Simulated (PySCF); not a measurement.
A ladder of Hamiltonians for Lr⁸⁵⁺ (lawrencium, charge +85)

Occupied: 1s1/2, 2s1/2, 2p1/2, 2p3/2, 3s1/2, 3p1/2, 3p3/2. Hartree-Fock calculated with PySCF 2.14 in an uncontracted even-tempered set (19 s from 16 bohr⁻², ratio 2.3; 17 p from 20 bohr⁻², ratio 2.3), Gaussian nucleus throughout. NR is non-relativistic, sf-X2C the spin-free one-electron X2C Hamiltonian, X2C adds the bare one-electron spin-orbit term, X2C-SNSO screens it by Boettger's factors, DC is four-component Dirac-Coulomb, and the Gaunt term is added at first order (total energies over the DC spinors, levels after relaxing the spinors in that mean field). QED terms are absent. Levels marked empty are virtual spinors of this ion; the basis has s and p functions only, so 3d, which can lie below the n = 4 levels, is absent.

```
Hamiltonian  E (hartree)  E − E(DC) (hartree)  CPU seconds
         NR  -24134.5404            3935.8468         0.66
     sf-X2C  -27862.2661             208.1211         0.56
        X2C  -28053.7177              16.6694          0.5
   X2C-SNSO  -28044.8824              25.5047         0.49
         DC  -28070.3872               0.0000           34
   DC+Gaunt  -28017.7538              52.6333           59
```

```csv
level (eV),NR,sf-X2C,X2C,X2C-SNSO,DC,DC+Gaunt
1s1/2,-135571.3,-162177.4,-162014.0,-162021.6,-162330.1,-161541.9
2s1/2,-30374.9,-38211.4,-38162.6,-38164.8,-38221.1,-38119.3
2p1/2,-29772.7,-32011.4,-37403.9,-37251.6,-37309.7,-37146.6
2p3/2,-29772.7,-32011.4,-30305.0,-30335.3,-30369.1,-30277.2
3s1/2,-12556.2,-14969.1,-14954.9,-14955.5,-14969.6,-14943.8
3p1/2,-12292.5,-13189.6,-14622.1,-14582.9,-14598.6,-14557.9
3p3/2,-12292.5,-13189.6,-12716.4,-12724.9,-12733.1,-12709.0
4s1/2 (empty),-6684.5,-7666.2,-7662.5,-7662.6,-7667.7,-7657.5
4p1/2 (empty),-6579.4,-6986.6,-7531.2,-7516.4,-7522.5,-7507.0
4p3/2 (empty),-6579.4,-6986.6,-6804.1,-6807.4,-6810.3,-6801.0
```

```json
{"interval (eV)": "2p3/2 − 2p1/2", "sf-X2C": "-3.712e-11", "X2C": "7099", "X2C-SNSO": "6916", "DC": "6941", "DC+Gaunt": "6869"}
{"interval (eV)": "3p3/2 − 3p1/2", "sf-X2C": "-5.723e-11", "X2C": "1906", "X2C-SNSO": "1858", "DC": "1866", "DC+Gaunt": "1849"}
{"interval (eV)": "4p3/2 − 4p1/2", "sf-X2C": "-1.802e-09", "X2C": "727.0", "X2C-SNSO": "709.0", "DC": "712.2", "DC+Gaunt": "706.0"}
```

Weight of the small component: 1s1/2 0.167, 2s1/2 0.0408, 2p1/2 0.0410, 2p3/2 0.0331, 3s1/2 0.0156, 3p1/2 0.0156, 3p3/2 0.0134, 4s1/2 0.00786, 4p1/2 0.00778, 4p3/2 0.00692.

Koopmans' value for the highest occupied level at DC+Gaunt: 12709.0 eV, against an ionisation energy of 12710 ± 220 eV (theoretical estimate listed by NIST; NIST Atomic Spectra Database, ionization energies); the former lacks relaxation, correlation, QED and recoil.

The whole ladder took 100 s of wall time on 1 thread of Intel(R) Xeon(R) Platinum 8259CL CPU @ 2.50GHz (shared host), launched as `OMP_NUM_THREADS=1 python relrun2.py TASK.json OUT` (a driver that calls PySCF for each Hamiltonian).

Dirac-Coulomb iterations, started from the X2C spinors:

```
with_ssss True, with_gaunt False, with_breit False
light speed = 137.03599967994
init E= -27704.4160187541
cycle= 1 E= -28070.3697378935  delta_E= -366  |g|= 10.9  |ddm|= 0.348
cycle= 2 E= -28070.387163568  delta_E= -0.0174  |g|= 0.17  |ddm|= 0.0225
cycle= 3 E= -28070.3871810037  delta_E= -1.74e-05  |g|= 0.00438  |ddm|= 0.00111
cycle= 4 E= -28070.3871810179  delta_E= -1.42e-08  |g|= 3.44e-05  |ddm|= 2.84e-05
```
